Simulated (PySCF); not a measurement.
**Structure from NMR data**

Molecular formula: C3H12N2OSi. Simulated spectra:

$^{1}$H NMR (300 MHz, computed): δ 1.73 (br s, 1H), 1.03 (d, 6H), 0.58 (sept, 1H), 0.36 (br s, 4H).

$^{13}$C{$^{1}$H} NMR (computed): δ 19.9, 18.0.

[PySCF 2.14.0 with density-fitted response routines: GIAO PBE0/pcSseg-1 shieldings; structure optimised with GFN2-xTB; relativity neglected; isolated molecule; rapidly exchanging positions averaged; a single conformation]

δ = σ(ref) − σ, references computed at the same level: TMS for $^{1}$H (σ = 31.72 ppm) and $^{13}$C (σ = 186.93 ppm).

Task: Which candidate is it?
A. CN[Si@@H](O)N(C)C
B. CO[Si@H](N)N(C)C
C. CCCO[SiH](N)N
D. CC[Si](N)(N)OC
E. CC(C)[Si](N)(N)O
F. CCO[Si](C)(N)N

Result: E. 

- Rings plus π bonds: 0.
- 2 carbon signals for 3 carbons: some carbons are equivalent by symmetry or fast rotation.
- Carbon types of the structure: 1 × CH, 2 × CH3, leaving 5 H on heteroatoms.
- δC 19.9: methyl carbon; a saturated carbon with 1 carbon neighbour and no heteroatom attached.
- δC 18.0: sp3 CH bonded to Si.
- δH 1.73: hydrogen on an oxygen bonded to Si; exchangeable, gas-phase position.
- δH 0.58: hydrogen on an sp3 CH bonded to Si; an electropositive neighbour shields it, as in TMS itself.
- δH 0.36: hydrogen on a nitrogen bonded to Si; labile proton, position sensitive to the medium.

The others: CC[Si](N)(N)OC would give 3 carbon signals, not 2; CO[Si@H](N)N(C)C would give 3 signals for carbon-bound and other non-exchanging H, not 2; CCO[Si](C)(N)N would give 3 carbon signals, not 2; CCCO[SiH](N)N would give 3 carbon signals, not 2; CN[Si@@H](O)N(C)C would give 3 signals for carbon-bound and other non-exchanging H, not 2.

The OH or NH signal is concentration- and solvent-dependent in practice; the value given is the gas-phase one. Shifts are as computed. Against solution values, carbons near 30 ppm lie about +3 ppm off and those near 130 ppm about +5 ppm. Of 1211 compounds with measured shifts, 218 miss one by over three times the rms of a fit or turn the order of signals round; such compounds aren't used in these exercises. No couplings were computed; multiplicities are counted from neighbouring protons, with m where these are inequivalent, close in shift, in a saturated or five-membered ring or joined by F or P, and br s for small geminal =CH2 splittings.

Run times: 6 timed runs behind this (PBE0/pcSseg-1 NMR shielding; inputs of 19 atoms) took 29 to 43 s of wall time each (median 36 s), on one thread of Arm Neoverse V1 or Arm Neoverse V2. The hosts were shared, so the times are rough.
